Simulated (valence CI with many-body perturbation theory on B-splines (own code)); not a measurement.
# E1 transitions of Pa86+

Level of theory: configuration interaction combined with many-body perturbation theory (CI+MBPT): three valence electrons over a frozen Dirac-Fock core [He], a basis of 11 s, 11 p, 10 d, 8 f, 5 g, 2 h functions for each j, with the one-electron correlation potential Σ1 (screened to all orders), the two-electron term Σ2, the three-electron term Σ3, Breit, model QED; selected single and double excitations, second order for the rest, scaled by the run's own slope (own B-spline code, finite nucleus).

No measured spectrum was set against this ion. As an estimate, large intervals hold to a few tenths of a per cent, small ones and those within an open d or f shell to about a per cent.

Lines 151 to 200 of 554 in falling wavelength, among levels below 27334 eV, chosen from the strongest by gf and those to the six lowest levels. Wavelengths and rates use the calculated energies. Electric multipoles are in the length gauge with retardation, E1 and E2 with the static RPA response of the core. Weak lines are less certain than strong ones. Lines between different terms over intervals too small for the method are left out, as are lines whose strength nearly cancels. The highest levels of a list are the least certain.

Levels are named by their leading jj configuration (3d3/2^4 stands for four electrons in 3d with j = 3/2), which in mixed levels can hold well under half, so a name can repeat and another be missing. Letters in brackets count levels of one name in rising energy.

```tsv
λ vac (Å)	Upper	Lower	A (s⁻¹)	S (a.u.)
5.330	(2s 2p1/2 5g7/2) J=9/2	(2s 2p1/2 4f7/2) J=9/2	8.13e+12	6.08e-03
5.296	(2s 2p1/2 5g9/2) J=7/2	(2s 2p1/2 4f7/2) J=5/2	2.28e+14	1.34e-01
5.294	(2s 2p1/2 5g9/2) J=9/2 [b]	(2s 2p1/2 4f7/2) J=7/2 [b]	2.31e+14	1.69e-01
5.294	(2s 2p1/2 5g9/2) J=7/2	(2s 2p1/2 4f7/2) J=7/2 [b]	1.51e+13	8.87e-03
5.294	(2s 2p1/2 5g9/2) J=9/2 [a]	(2s 2p1/2 4f7/2) J=7/2 [a]	2.42e+14	1.77e-01
5.293	(2s^2 5g9/2) J=9/2	(2s^2 4f7/2) J=7/2	2.42e+14	1.77e-01
5.292	(2s 2p1/2 5g9/2) J=11/2	(2s 2p1/2 4f7/2) J=9/2	2.42e+14	2.13e-01
5.291	(2s 2p1/2 5g9/2) J=9/2 [b]	(2s 2p1/2 4f7/2) J=9/2	1.21e+13	8.86e-03
5.255	(2p1/2^2 5f5/2) J=5/2	(2p1/2^2 4d5/2) J=5/2	1.00e+13	4.32e-03
5.246	(2s 2p1/2 5f5/2) J=5/2 [a]	(2s 2p1/2 4d5/2) J=5/2 [a]	9.91e+12	4.24e-03
5.242	(2s 2p1/2 5f5/2) J=7/2	(2s 2p1/2 4d5/2) J=7/2	9.44e+12	5.37e-03
5.239	(2s^2 5f5/2) J=5/2	(2s^2 4d5/2) J=5/2	9.98e+12	4.25e-03
5.208	(2s 2p1/2 5g7/2) J=5/2	(2s 2p1/2 4f5/2) J=3/2	2.13e+14	8.93e-02
5.207	(2s 2p1/2 5g7/2) J=7/2 [b]	(2s 2p1/2 4f5/2) J=5/2 [b]	2.20e+14	1.22e-01
5.207	(2s 2p1/2 5g7/2) J=5/2	(2s 2p1/2 4f5/2) J=5/2 [b]	2.66e+13	1.11e-02
5.206	(2s^2 5g7/2) J=7/2	(2s^2 4f5/2) J=5/2	2.39e+14	1.33e-01
5.206	(2s 2p1/2 5g7/2) J=7/2 [a]	(2s 2p1/2 4f5/2) J=5/2 [a]	2.40e+14	1.33e-01
5.206	(2p1/2^2 5g7/2) J=7/2	(2p1/2^2 4f5/2) J=5/2	2.40e+14	1.34e-01
5.205	(2s 2p1/2 5g7/2) J=9/2	(2s 2p1/2 4f5/2) J=7/2	2.39e+14	1.66e-01
5.204	(2s 2p1/2 5g7/2) J=7/2 [b]	(2s 2p1/2 4f5/2) J=7/2	1.99e+13	1.11e-02
5.191	(2p1/2^2 5f7/2) J=7/2	(2p1/2^2 4d5/2) J=5/2	1.48e+14	8.16e-02
5.189	(2s 2p1/2 5f7/2) J=5/2	(2s 2p1/2 4d5/2) J=3/2	1.31e+14	5.44e-02
5.187	(2s 2p1/2 5f7/2) J=7/2 [b]	(2s 2p1/2 4d5/2) J=5/2 [b]	1.35e+14	7.43e-02
5.186	(2s 2p1/2 5f7/2) J=5/2	(2s 2p1/2 4d5/2) J=5/2 [b]	1.58e+13	6.53e-03
5.183	(2s 2p1/2 5f7/2) J=7/2 [a]	(2s 2p1/2 4d5/2) J=5/2 [a]	1.46e+14	8.03e-02
5.179	(2s 2p1/2 5f7/2) J=9/2	(2s 2p1/2 4d5/2) J=7/2	1.48e+14	1.01e-01
5.177	(2s 2p1/2 5f7/2) J=7/2 [b]	(2s 2p1/2 4d5/2) J=7/2	1.19e+13	6.54e-03
5.176	(2s^2 5f7/2) J=7/2	(2s^2 4d5/2) J=5/2	1.47e+14	8.07e-02
5.086	(2p1/2^2 5d3/2) J=3/2	(2p1/2^2 4p3/2) J=3/2	1.52e+13	3.95e-03
5.079	(2s 2p1/2 5d3/2) J=5/2	(2s 2p1/2 4p3/2) J=5/2	1.34e+13	5.20e-03
5.077	(2s 2p1/2 5d3/2) J=3/2 [a]	(2s 2p1/2 4p3/2) J=3/2 [a]	1.49e+13	3.86e-03
5.070	(2s^2 5d3/2) J=3/2	(2s^2 4p3/2) J=3/2	1.49e+13	3.83e-03
5.000	(2s 2p1/2 5f5/2) J=3/2	(2s 2p1/2 4d3/2) J=1/2	1.04e+14	2.56e-02
4.994	(2s 2p1/2 5f5/2) J=5/2 [b]	(2s 2p1/2 4d3/2) J=3/2 [b]	1.14e+14	4.22e-02
4.993	(2s 2p1/2 5f5/2) J=3/2	(2s 2p1/2 4d3/2) J=3/2 [b]	3.39e+13	8.33e-03
4.991	(2p1/2^2 5f5/2) J=5/2	(2p1/2^2 4d3/2) J=3/2	1.40e+14	5.14e-02
4.986	(2s 2p1/2 5f5/2) J=5/2 [a]	(2s 2p1/2 4d3/2) J=3/2 [a]	1.37e+14	5.02e-02
4.985	(2s^2 5f5/2) J=5/2	(2s^2 4d3/2) J=3/2	1.39e+14	5.11e-02
4.982	(2s 2p1/2 5f5/2) J=7/2	(2s 2p1/2 4d3/2) J=5/2	1.38e+14	6.75e-02
4.980	(2s 2p1/2 5f5/2) J=5/2 [b]	(2s 2p1/2 4d3/2) J=5/2	2.31e+13	8.46e-03
4.955	(2p1/2^2 5d5/2) J=5/2	(2p1/2^2 4p3/2) J=3/2	8.04e+13	2.90e-02
4.953	(2s 2p1/2 5d5/2) J=3/2	(2s 2p1/2 4p3/2) J=1/2	5.95e+13	1.43e-02
4.949	(2s 2p1/2 5d5/2) J=7/2	(2s 2p1/2 4p3/2) J=5/2	8.07e+13	3.86e-02
4.949	(2s 2p1/2 5d5/2) J=5/2 [b]	(2s 2p1/2 4p3/2) J=3/2 [b]	6.83e+13	2.45e-02
4.948	(2s 2p1/2 5d5/2) J=5/2 [a]	(2s 2p1/2 4p3/2) J=3/2 [a]	8.02e+13	2.88e-02
4.948	(2s 2p1/2 5d5/2) J=3/2	(2s 2p1/2 4p3/2) J=3/2 [b]	1.87e+13	4.47e-03
4.947	(2s 2p1/2 5d5/2) J=5/2 [b]	(2s 2p1/2 4p3/2) J=5/2	1.22e+13	4.36e-03
4.944	(2s^2 5d5/2) J=5/2	(2s^2 4p3/2) J=3/2	8.05e+13	2.88e-02
4.590	(2s 2p1/2 5p1/2) J=3/2	(2s 2p1/2 4s) J=1/2 [b]	2.28e+13	4.35e-03
4.576	(2p1/2^2 5p1/2) J=1/2	(2p1/2^2 4s) J=1/2	5.13e+13	4.85e-03
```

Timing: the run behind this took 60 s on one thread of AMD EPYC 7R43 (Zen 3). The host was shared with other jobs.
